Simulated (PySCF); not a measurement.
CH4BCl3O (SMILES CO.ClB(Cl)Cl), singlet, at a GFN2-xTB geometry.

The PySCF input:
```python
from pyscf import gto, scf, dft, solvent

mol = gto.M(
    atom='''
B     0.09412749   -0.11058458    0.20944811
Cl   -0.20603930    1.57745301    0.83275857
Cl    1.68616030   -0.80274817    0.72265436
Cl   -1.31336422   -1.21535812    0.32849034
C    -0.71094612    0.71006369   -2.17658330
O     0.34024826    0.08285766   -1.42654559
H    -0.90307492    1.71967135   -1.81197478
H    -1.60065792    0.09884010   -2.03650244
H    -0.42683326    0.72193973   -3.22723329
H     1.16875368    0.58033379   -1.52602104
''',
    basis='6-31g',
    verbose=3,
)

mf = dft.RKS(mol)
mf.xc = 'm062x'
mf = mf.PCM()
mf.with_solvent.method = 'IEF-PCM'
mf.with_solvent.eps = 32.613
mf.kernel()
```

Predict the Mulliken (on the basis functions themselves) charges in atom order from M062X/6-31G, IEF-PCM(methanol) (PySCF).

B1 -0.10, Cl2 -0.08, Cl3 -0.09, Cl4 -0.07, C5 -0.24, O6 -0.62, H7 0.23, H8 0.24, H9 0.24, H10 0.51

Give the number of basis functions at the level M062X/6-31G, IEF-PCM(methanol).

74

What is the computed dipole moment (M062X/6-31G, IEF-PCM(methanol))?

7.54 D

Estimate the nuclear repulsion energy that M062X/6-31G, IEF-PCM(methanol) returns for this input.

444.8402 Eh

Give the total energy at the level M062X/6-31G, IEF-PCM(methanol).

-1521.0669 Eh

Give the HOMO-LUMO gap at the level M062X/6-31G, IEF-PCM(methanol).

12.10 eV

Roughly what does it cost on one core?

roughly 18 core-seconds.
